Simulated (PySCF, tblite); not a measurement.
Isomers of C8H11 (doublet state). Computed with GFN2-xTB (tblite): harmonic, unscaled wavenumbers at the GFN2-xTB geometry, gas phase. This tight-binding method is rough: wavenumbers can miss measured ones by several per cent, in bad cases by 10 to 20. One conformer each. Open shells enter through the occupations alone, without spin polarisation, and single modes of such species can be off by tens of per cent.

Electronic energies: B3LYP/pcH-1 single points on the GFN2-xTB geometries (PySCF, gas phase).

```csv
SMILES,"electronic energy, lowest = 0 (kJ/mol)"
C[CH]C1=CC=CCC1,0.0
C#C[C@@](C)(C=C)C[CH2],269.6
[CH2]C1=CC=CC1(C)C,17.2
[CH2][C@H]1C=CCC(=C)C1,123.1
C=C[C@@]12CCC[C]1C2,210.2
[CH2][C@H]1C=C/C1=C/CC,217.4
```

Problem. How do GFN2-xTB zero-point energies change the relative energies?

Solution. 
| SMILES | ZPE (kJ/mol) | of it from modes above 1550 cm⁻¹ | electronic (kJ/mol) | with ZPE, lowest = 0 (kJ/mol) | lowest mode (cm⁻¹) | rings |
| --- | --- | --- | --- | --- | --- | --- |
| C[CH]C1=CC=CCC1 | 424.9 | 207.4 | 0.0 | 0.0 | 74 | 1 |
| [CH2]C1=CC=CC1(C)C | 422.3 | 211.9 | 17.2 | 14.6 | 102 | 1 |
| [CH2][C@H]1C=CCC(=C)C1 | 420.3 | 220.0 | 123.1 | 118.5 | 89 | 1 |
| C=C[C@@]12CCC[C]1C2 | 426.9 | 208.6 | 210.2 | 212.2 | 71 | 2 |
| [CH2][C@H]1C=C/C1=C/CC | 415.5 | 220.9 | 217.4 | 208.0 | 36 | 1 |
| C#C[C@@](C)(C=C)C[CH2] | 408.5 | 227.1 | 269.6 | 253.2 | 40 | 0 |

The zero-point energies span 18.4 kJ/mol, from `C#C[C@@](C)(C=C)C[CH2]` to `C=C[C@@]12CCC[C]1C2`. The lowest isomer stays, but the order above it changes.

Problem. And how do the electronic energies of GFN2-xTB itself compare?

Solution. `C[CH]C1=CC=CCC1` 0.0; `[CH2]C1=CC=CC1(C)C` 8.6; `[CH2][C@H]1C=CCC(=C)C1` 135.5; `C=C[C@@]12CCC[C]1C2` 161.1; `[CH2][C@H]1C=C/C1=C/CC` 228.8; `C#C[C@@](C)(C=C)C[CH2]` 302.0 kJ/mol, lowest = 0. Against the energies above, taken from the same isomer `C[CH]C1=CC=CCC1`, the largest difference is 49.1 kJ/mol.

Problem. What do entropy and thermal enthalpy add at 298.15 K and 1 bar (rigid rotor, harmonic oscillator, one conformer each)?

Solution. 
```tsv
SMILES	point group	symmetry number	S (J/(mol K))	H − H(0) (kJ/mol)	ZPE + H − H(0) − TS (kJ/mol)
C[CH]C1=CC=CCC1	C1	1	375.8	24.18	337.1
[CH2]C1=CC=CC1(C)C	Cs	1	370.1	24.58	336.5
[CH2][C@H]1C=CCC(=C)C1	C1	1	371.6	24.32	333.8
C=C[C@@]12CCC[C]1C2	C1	1	365.3	22.82	340.8
[CH2][C@H]1C=C/C1=C/CC	C1	1	402.1	27.34	322.9
C#C[C@@](C)(C=C)C[CH2]	C1	1	418.9	30.28	313.9
```

S holds R ln(2S + 1) for the spin.

Wall time of the runs with 19 atoms in the input: PySCF (6 runs), 60 s to 1.8 min each. They ran on one thread of Arm Neoverse V2 or Intel Xeon 6975P-C. The hosts were shared with other jobs, which can slow a run.
